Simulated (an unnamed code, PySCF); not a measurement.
This singlet lies 2.01 eV below the relaxed triplet at the level B3LYP/cc-pVTZ // PBE0-D3(BJ)/def2-TZVP (unnamed code).

These are PBE0-D3(BJ)/def2-TZVP (PySCF) values and carry that method's errors.

```python
import json, numpy as np
from pyscf import gto, dft
from fastk import lowrank_exchange
atoms = """
N     -1.918754    -0.170767     0.191601
C     -0.794706     0.054368     0.047066
Si     0.956478     0.736163    -0.263914
F      1.756981    -0.619764     0.025245
"""
def scf(charge, spin, dm0=None):
    mol = gto.M(atom=atoms, basis='def2-tzvp', ecp={}, charge=charge, spin=spin, verbose=4, max_memory=1680)
    mf = dft.KS(mol, xc='pbe0').density_fit(auxbasis="def2-universal-jkfit")
    mf.disp = 'd3bj'
    mf.grids.level = 3
    mf.conv_tol = 1e-8
    mf.max_cycle = 60
    mf.kernel(dm0)
    if not mf.converged:
        mf = mf.newton().run(mf.mo_coeff, mf.mo_occ).undo_soscf()
    return mf
mf = scf(0, 0)
lowrank_exchange(mf)  # same exchange matrices as the stock routine, built faster for response steps
e, occ = np.ravel(mf.mo_energy), np.ravel(mf.mo_occ)
ev = 27.211386245988
occupied, empty = np.sort(e[occ > 0]) * ev, np.sort(e[occ == 0]) * ev
print("highest occupied levels (eV):", np.round(occupied[-6:], 3))
print("lowest empty levels (eV):", np.round(empty[:6], 3))
res = dict(converged=bool(mf.converged), energy=mf.e_tot, dispersion=float(mf.get_dispersion()) if mf.do_disp() else 0.0, nlc=bool(mf.do_nlc()), nao=mf.mol.nao, cycles=mf.cycles,
           occupied=occupied[-8:].tolist(), empty=empty[:8].tolist(), dipole=mf.dip_moment().tolist(), s2=float(mf.spin_square()[0]),
           mulliken=mf.mulliken_pop(verbose=3)[1].tolist(), meta_lowdin=mf.mulliken_meta(verbose=3)[1].tolist())
mf.grids = dft.gen_grid.Grids(mf.mol).set(level=1).build()  # coarser grid for the response steps
res["stable_to_uks"] = bool(mf.stability(internal=False, external=True, return_status=True)[3])
json.dump(res, open("result.json", "w"))
```

Output (fastk is a local helper that only speeds up exchange builds; the second block of atomic charges is the meta-Löwdin one):

```
nuclear repulsion = 121.049246866333
number of shells = 46
number of NR pGTOs = 201
number of NR cGTOs = 130
basis = def2-tzvp
ecp = {}

******** <class 'pyscf.df.df_jk.DFRKS'> ********
method = DFRKS
initial guess = minao
damping factor = 0
level_shift factor = 0
DIIS = <class 'pyscf.scf.diis.CDIIS'>
diis_start_cycle = 1
diis_space = 8
diis_damp = 0
SCF conv_tol = 1e-08
SCF conv_tol_grad = None
SCF max_cycles = 60
direct_scf = False
XC library pyscf.dft.libxc version 7.1.2
    S. Lehtola, C. Steigemann, M. J. T. Oliveira, and M. A. L. Marques,  SoftwareX 7, 1–5 (2018)
XC functionals = pbe0
    C. Adamo and V. Barone,  J. Chem. Phys. 110, 6158 (1999)
    M. Ernzerhof and G. E. Scuseria,  J. Chem. Phys. 110, 5029 (1999)
radial grids:
    Treutler-Ahlrichs [JCP 102, 346 (1995); DOI:10.1063/1.469408] (M4) radial grids

becke partition: Becke, JCP 88, 2547 (1988); DOI:10.1063/1.454033
grids dens level: 3
symmetrized grids: False
small_rho_cutoff = 0
Initial guess from minao.
tot grids = 61464
******** <class 'pyscf.df.df.DF'> ********
auxbasis = def2-universal-jkfit
Calc dispersion correction with DFTD3.
Parameters: xc=pbe0, version=d3bj, atm=False
init E= -482.20163622094
  HOMO = -0.263277736688096  LUMO = -0.13449058374372  gap/eV = 3.50448
cycle= 1 E= -481.873883647829  delta_E= 0.328  |g|= 0.642  |ddm|= 1.84
  HOMO = -0.289677192791309  LUMO = -0.152802469547268  gap/eV = 3.72455
cycle= 2 E= -481.631261895648  delta_E= 0.243  |g|= 1.31  |ddm|= 0.968
  HOMO = -0.307940986352286  LUMO = -0.134297178048463  gap/eV = 4.72509
cycle= 3 E= -481.95125529011  delta_E= -0.32  |g|= 0.15  |ddm|= 0.634
  HOMO = -0.309665993660914  LUMO = -0.133363537848801  gap/eV = 4.79743
cycle= 4 E= -481.954378323993  delta_E= -0.00312  |g|= 0.0877  |ddm|= 0.104
  HOMO = -0.306889985283277  LUMO = -0.130420472203788  gap/eV = 4.80198
cycle= 5 E= -481.955900253962  delta_E= -0.00152  |g|= 0.0214  |ddm|= 0.0486
  HOMO = -0.307414777257364  LUMO = -0.130577573103317  gap/eV = 4.81199
cycle= 6 E= -481.955999830401  delta_E= -9.96e-05  |g|= 0.00184  |ddm|= 0.0153
  HOMO = -0.307546153734634  LUMO = -0.130742267475171  gap/eV = 4.81108
cycle= 7 E= -481.956000548384  delta_E= -7.18e-07  |g|= 0.000362  |ddm|= 0.0017
  HOMO = -0.307514943762541  LUMO = -0.130708464975839  gap/eV = 4.81115
cycle= 8 E= -481.956000582879  delta_E= -3.45e-08  |g|= 9.41e-05  |ddm|= 0.000456
  HOMO = -0.307519865744204  LUMO = -0.130712173375713  gap/eV = 4.81118
cycle= 9 E= -481.956000584612  delta_E= -1.73e-09  |g|= 9.05e-06  |ddm|= 6.35e-05
  HOMO = -0.307519878410908  LUMO = -0.130712466324098  gap/eV = 4.81117
Extra cycle  E= -481.9560005846  delta_E= 1.21e-11  |g|= 1.45e-05  |ddm|= 1.24e-05
converged SCF energy = -481.9560005846
highest occupied levels (eV): [-13.512 -13.224 -11.044 -10.418 -10.25   -8.368]
lowest empty levels (eV): [-3.557 -1.325  0.71   1.215  1.495  2.497]
Calc dispersion correction with DFTD3.
Parameters: xc=pbe0, version=d3bj, atm=False
Dipole moment(X, Y, Z, Debye):  2.32106,  1.39888, -0.54009
 ** Mulliken atomic charges  **
charge of    0N =     -0.01861
charge of    1C =     -0.22690
charge of    2Si =      0.50210
charge of    3F =     -0.25659
 ** Mulliken atomic charges  **
charge of    0N =     -0.14579
charge of    1C =     -0.17181
charge of    2Si =      0.77574
charge of    3F =     -0.45814
tot grids = 22016
rhf_real2complex: lowest eigs of H = [0.10796661 0.18156315 0.19483735]
<class 'pyscf.df.df_jk.DFRKS'> wavefunction is stable in the real -> complex stability analysis
rhf_external: lowest eigs of H = [0.03202862 0.11408095 0.1276528 ]
<class 'pyscf.df.df_jk.DFRKS'> wavefunction is stable in the RHF/RKS -> UHF/UKS stability analysis
```

Cost: very roughly 21 core-seconds.
